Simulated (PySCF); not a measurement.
## Electron correlation in Ds⁹⁹⁺ (darmstadtium, charge +99)

[Ne] 3s1, 2S determinant. Computed with PySCF 2.14 in an even-tempered Gaussian basis (16 s from 44 bohr⁻², ratio 2.5; 10 p from 57 bohr⁻², ratio 2.5; 4 d from 200 bohr⁻², ratio 2.7; 4 f from 310 bohr⁻², ratio 2.7), with the non-relativistic Hamiltonian (point nucleus). Frozen: 1s2; 9 electrons correlated; the 17 highest virtual orbitals of each spin left out.

| level | correlation energy (mhartree) |
| --- | --- |
| CCSD | -322.56 |
| (T) | -0.02 |
| CCSD(T) | -322.58 |

Diagnostics: T1 = 1.5e-05, D1 = 0.0001, largest double amplitude 0.001.

Is a single reference adequate?

Yes, within this model without spin-orbit coupling: T1 lies below 0.03 and no double amplitude reaches 0.07.

At this charge a non-relativistic calculation is a model, useful for the Z dependence of the correlation energy.
